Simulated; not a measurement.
Start from `C=[CH][Ga]([F])[F]` and change one atom or group to get `C[S][Ga]([F])[F]`.

PBE0-D4/def2-TZVP geometries, multiplicity 1. Each molecule was computed in one conformer, which needn't be the lowest.

Scalar relativity is left out up to krypton.

```csv
property,`C=[CH][Ga]([F])[F]`
HOMO energy (B3LYP/def2-TZVPP) / eV,-8.71
HOMO–LUMO gap (ωB97M-V/def2-TZVPP) / eV,11.44
size of the dipole moment (B3LYP/def2-TZVPP) / D,3.72
HOMO energy (PBE/def2-TZVPP) / eV,-7.80
HOMO energy (ωB97M-V/def2-TZVPP) / eV,-11.20
zero-point energy (PBE0-D4/def2-TZVP) / kJ/mol,121.6
```

Problem. Give the same properties after the change, and the shifts. (An estimate is asked.)

Solution. Computed: 
| property | `C[S][Ga]([F])[F]` | shift |
| --- | --- | --- |
| HOMO energy (B3LYP/def2-TZVPP) / eV | -7.65 | 1.06 |
| HOMO–LUMO gap (ωB97M-V/def2-TZVPP) / eV | 10.50 | -0.94 |
| size of the dipole moment (B3LYP/def2-TZVPP) / D | 3.19 | -0.53 |
| HOMO energy (PBE/def2-TZVPP) / eV | -6.64 | 1.16 |
| HOMO energy (ωB97M-V/def2-TZVPP) / eV | -10.06 | 1.14 |
| zero-point energy (PBE0-D4/def2-TZVP) / kJ/mol | 113.7 | -7.9 |

With PBE0 the HOMO rises by 1.07 eV and the LUMO rises by 0.28 eV, so the gap narrows by about 0.79 eV. PBE moves the HOMO by 1.16 eV and ωB97M-V by 1.14 eV. Dipoles are sizes alone; their direction can turn.

B3LYP here is the variant with VWN-RPA as its local correlation; programs differ in this.

Positive LUMOs are unbound, so they and the gaps depend on the basis.

Wall times of runs on species here (8 atoms): PBE0-D4/def2-TZVPP single point (2 runs), 1.3 to 3.3 s each; B97M-V/def2-TZVPP single point (2 runs), 2.7 to 8.5 s each; wB97M-V/def2-TZVPP single point (2 runs), 4.2 to 12 s each; PBE0-D4/def2-TZVP relaxation (2 runs), 14 to 66 s each; PBE0-D4/def2-TZVP vibrational analysis (2 runs), 58 s to 2.1 min each. They ran on 4 threads of Arm Neoverse V2 or Intel Xeon 6975P-C. The hosts were shared with other jobs. The program was a development build.
